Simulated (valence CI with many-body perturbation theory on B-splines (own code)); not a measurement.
**Fr73+: electric-dipole lines**

Computed by relativistic CI+MBPT: four valence electrons over a frozen Dirac-Fock core [Ne], a basis of 11 s, 11 p, 9 d, 7 f, 5 g, 2 h, 1 i functions for each j, with the one-electron correlation potential Σ1 (screened to all orders), the two-electron term Σ2, the three-electron term Σ3, Breit, model QED; selected single and double excitations, second order for the rest (own B-spline code, finite nucleus).

No measured spectrum was set against this ion. As an estimate, large intervals hold to a few tenths of a per cent, small ones and those within an open d or f shell to about a per cent.

Lines 51 to 100 of 263 in falling wavelength, among levels below 19150 × 10³ cm⁻¹, chosen from the strongest by gf and those to the six lowest levels. Wavelengths and rates use the calculated energies. Electric multipoles are in the length gauge, E1 and E2 with the static RPA response of the core. Weak lines are less certain than strong ones. Lines between different terms over intervals too small for the method are left out, as are lines whose strength nearly cancels. The highest levels of a list are the least certain.

Levels are named by their leading jj configuration (3d3/2^4 stands for four electrons in 3d with j = 3/2), which in mixed levels can hold well under half, so a name can repeat and another be missing. Letters in brackets count levels of one name in rising energy.

| λ vac (nm) | Upper | Lower | A (s⁻¹) | S (a.u.) |
| --- | --- | --- | --- | --- |
| 4.873 | (3s 3p1/2 3p3/2 3d3/2) J=2 [d] | (3s^2 3p3/2 3d3/2) J=3 | 5.08e+10 | 1.45e-02 |
| 4.871 | (3s 3p1/2 3p3/2 3d3/2) J=2 [a] | (3s 3p1/2 3p3/2^2) J=2 [a] | 1.87e+10 | 5.34e-03 |
| 4.838 | (3s 3p1/2 3p3/2 3d3/2) J=2 [b] | (3s 3p1/2 3p3/2^2) J=2 [b] | 3.54e+10 | 9.91e-03 |
| 4.831 | (3p1/2^2 3p3/2 3d3/2) J=2 | (3s 3p1/2 3p3/2 3d3/2) J=3 [a] | 5.31e+10 | 1.48e-02 |
| 4.782 | (3s^2 3p1/2 3d3/2) J=2 | (3s^2 3p1/2 3p3/2) J=2 | 1.66e+10 | 4.48e-03 |
| 4.761 | (3p1/2^2 3p3/2^2) J=2 | (3s 3p1/2 3p3/2^2) J=3 | 1.07e+11 | 2.85e-02 |
| 4.753 | (3p1/2^2 3p3/2 3d3/2) J=3 | (3s 3p1/2 3p3/2 3d3/2) J=4 | 1.14e+11 | 4.25e-02 |
| 4.667 | (3s 3p1/2 3d3/2^2) J=3 | (3s 3p1/2 3p3/2 3d3/2) J=2 [b] | 1.36e+10 | 4.78e-03 |
| 4.589 | (3s^2 3p1/2 3d3/2) J=2 | (3s^2 3p1/2 3p3/2) J=1 | 2.69e+08 | 6.40e-05 |
| 4.583 | (3p1/2^2 3p3/2 3d3/2) J=1 | (3p1/2^2 3p3/2^2) J=2 | 1.12e+11 | 1.60e-02 |
| 4.570 | (3s 3p1/2 3d3/2^2) J=2 | (3p1/2^2 3p3/2^2) J=2 | 2.41e+10 | 5.68e-03 |
| 4.496 | (3s 3p1/2^2 3d3/2) J=1 | (3s 3p1/2^2 3p3/2) J=2 | 9.14e+09 | 1.23e-03 |
| 4.359 | (3s 3p1/2 3d3/2^2) J=2 | (3s 3p1/2 3p3/2 3d3/2) J=3 [a] | 2.78e+10 | 5.69e-03 |
| 4.347 | (3s 3p1/2^2 3d3/2) J=2 | (3s 3p1/2^2 3p3/2) J=2 | 1.59e+10 | 3.22e-03 |
| 3.900 | (3s^2 3p1/2 3d3/2) J=1 | (3s^2 3p1/2 3p3/2) J=2 | 1.20e+10 | 1.06e-03 |
| 3.770 | (3s^2 3p1/2 3d3/2) J=1 | (3s^2 3p1/2 3p3/2) J=1 | 2.88e+09 | 2.28e-04 |
| 3.288 | (3s 3p1/2^2 3d5/2) J=2 | (3s^2 3p1/2 3d3/2) J=1 | 3.79e+10 | 3.32e-03 |
| 2.995 | (3s 3p1/2 3p3/2 3d5/2) J=1 [a] | (3s 3p1/2 3p3/2^2) J=1 [b] | 8.01e+10 | 3.19e-03 |
| 2.964 | (3s 3p1/2^2 3d5/2) J=3 | (3s^2 3p1/2 3d3/2) J=2 | 3.28e+09 | 2.95e-04 |
| 2.845 | (3s 3p1/2^2 3d5/2) J=2 | (3s^2 3p1/2 3d3/2) J=2 | 7.30e+07 | 4.15e-06 |
| 2.840 | (3s 3p1/2 3p3/2 3d5/2) J=1 [b] | (3s 3p1/2 3p3/2^2) J=1 [b] | 1.02e+11 | 3.46e-03 |
| 2.823 | (3s 3p1/2 3p3/2 3d5/2) J=2 [b] | (3s 3p1/2 3p3/2^2) J=2 [b] | 1.70e+11 | 9.46e-03 |
| 2.769 | (3s 3p1/2 3p3/2 3d5/2) J=3 [c] | (3s 3p1/2 3p3/2^2) J=2 [b] | 6.35e+10 | 4.66e-03 |
| 2.764 | (3s 3p1/2 3p3/2 3d5/2) J=1 [a] | (3s 3p1/2 3p3/2^2) J=0 | 1.65e+11 | 5.17e-03 |
| 2.746 | (3s^2 3p3/2 3d5/2) J=2 | (3s^2 3p3/2^2) J=2 | 4.24e+11 | 2.16e-02 |
| 2.744 | (3s 3p1/2 3p3/2 3d5/2) J=1 [c] | (3s 3p1/2 3p3/2^2) J=1 [b] | 1.69e+11 | 5.18e-03 |
| 2.739 | (3s^2 3d3/2 3d5/2) J=3 | (3s^2 3p3/2 3d3/2) J=2 | 5.52e+11 | 3.92e-02 |
| 2.736 | (3s 3p1/2^2 3d5/2) J=2 | (3s 3p1/2^2 3p3/2) J=1 | 4.14e+11 | 2.09e-02 |
| 2.725 | (3s 3p1/2 3p3/2 3d5/2) J=0 | (3s 3p1/2 3p3/2^2) J=1 [b] | 7.38e+11 | 7.37e-03 |
| 2.720 | (3s^2 3p1/2 3d5/2) J=2 | (3s^2 3p1/2 3p3/2) J=2 | 9.28e+10 | 4.61e-03 |
| 2.706 | (3s^2 3p1/2 3d5/2) J=3 | (3s^2 3p1/2 3p3/2) J=2 | 5.48e+11 | 3.75e-02 |
| 2.705 | (3s 3p1/2 3p3/2 3d5/2) J=2 [a] | (3s 3p1/2 3p3/2^2) J=2 [a] | 4.19e+11 | 2.05e-02 |
| 2.702 | (3s 3p1/2 3p3/2 3d5/2) J=3 [b] | (3s 3p1/2 3p3/2^2) J=3 | 4.50e+11 | 3.07e-02 |
| 2.676 | (3s^2 3d3/2 3d5/2) J=3 | (3s^2 3p3/2 3d3/2) J=3 | 9.35e+10 | 6.18e-03 |
| 2.674 | (3s 3p1/2 3p3/2 3d5/2) J=4 [b] | (3s 3p1/2 3p3/2^2) J=3 | 4.21e+11 | 3.58e-02 |
| 2.668 | (3s 3p1/2 3p3/2 3d5/2) J=2 [d] | (3s 3p1/2 3p3/2^2) J=1 [b] | 7.70e+11 | 3.61e-02 |
| 2.666 | (3s^2 3p3/2 3d5/2) J=1 | (3s^2 3p3/2^2) J=0 | 7.14e+11 | 2.00e-02 |
| 2.665 | (3s^2 3d3/2 3d5/2) J=2 | (3s^2 3p3/2 3d3/2) J=2 | 2.71e+11 | 1.26e-02 |
| 2.661 | (3s^2 3d3/2 3d5/2) J=2 | (3s^2 3p3/2 3d3/2) J=1 | 4.70e+11 | 2.19e-02 |
| 2.657 | (3s 3p1/2^2 3d5/2) J=3 | (3s 3p1/2^2 3p3/2) J=2 | 5.14e+11 | 3.33e-02 |
| 2.656 | (3s^2 3p1/2 3d5/2) J=2 | (3s^2 3p1/2 3p3/2) J=1 | 6.58e+11 | 3.04e-02 |
| 2.654 | (3s 3p1/2 3p3/2 3d5/2) J=1 [c] | (3s 3p1/2 3p3/2^2) J=1 [a] | 5.38e+11 | 1.49e-02 |
| 2.649 | (3s 3p1/2 3p3/2 3d5/2) J=2 [b] | (3s 3p1/2 3p3/2^2) J=3 | 1.71e+11 | 7.86e-03 |
| 2.646 | (3s 3p1/2 3p3/2 3d5/2) J=2 [c] | (3s 3p1/2 3p3/2^2) J=1 [a] | 6.76e+11 | 3.09e-02 |
| 2.640 | (3s 3p1/2 3p3/2 3d5/2) J=3 [a] | (3s 3p1/2 3p3/2^2) J=2 [a] | 8.03e+11 | 5.10e-02 |
| 2.635 | (3s^2 3d3/2 3d5/2) J=1 | (3s^2 3p3/2 3d3/2) J=0 | 3.69e+11 | 9.99e-03 |
| 2.634 | (3s 3p1/2 3p3/2 3d5/2) J=3 [d] | (3s 3p1/2 3p3/2^2) J=2 [b] | 8.17e+11 | 5.16e-02 |
| 2.633 | (3s 3p1/2 3p3/2 3d5/2) J=2 [c] | (3s 3p1/2 3p3/2^2) J=2 [b] | 2.60e+11 | 1.17e-02 |
| 2.631 | (3s 3p1/2 3p3/2 3d5/2) J=1 [b] | (3s 3p1/2 3p3/2^2) J=0 | 4.14e+11 | 1.12e-02 |
| 2.630 | (3s^2 3d3/2 3d5/2) J=1 | (3s^2 3p3/2 3d3/2) J=1 | 3.43e+11 | 9.24e-03 |

Run time: the run behind this took 3.2 min on one thread of Arm Neoverse V2. The host was shared with other jobs.
